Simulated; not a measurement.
A structure relaxed at r2SCAN-D4/def2-SVP, charge 0, singlet:

Cartesian coordinates in Å:
```
Rh -0.0830 0.3809 0.3704
C 0.2275 -1.0466 -1.0188
C 0.4158 -1.9113 -1.8604
H 0.5815 -2.6723 -2.6012
C -0.3803 1.7466 1.6992
O -0.5567 2.5560 2.4866
C 0.8134 -0.8782 1.5668
O 1.3465 -1.6763 2.1874
C -1.9689 0.0977 -0.0576
O -3.0418 -0.1375 -0.3739
C 1.0019 1.4869 -0.8209
O 1.6440 2.0539 -1.5777
```

Problem. Give its formula, name or SMILES and point group.

Solution. Rh(CCH)(CO)4 (C₆HO₄Rh). Point group C3v (tolerance 0.1 Å).

Problem. Summarise the bond lengths by kind (pairs closer than 1.2 times the sum of covalent radii, bridged metal pairs left out).

Solution. 5 × C–Rh 1.93 to 2.02 Å; 4 × C–O 1.14 Å; 1 × C–C 1.22 Å; 1 × C–H 1.07 Å. The metal has 5 neighbours: C 2.02 Å, C 1.93 Å, C 1.95 Å, C 1.95 Å, C 1.95 Å.

In the def2 sets Rh takes a core potential; there is no spin–orbit coupling. The relaxation made no stability test and no search for a lower SCF solution.

The r2SCAN-D4/def2-SVP relaxation behind this (12 atoms in its input) took 53 s (wall time) on 4 threads of Arm Neoverse N1. Command: `dft run in.yaml --threads 4 --pin off --events-out ev --progress --plain --max-ram 8704MiB`. The host was shared with other jobs. The program was a development build.
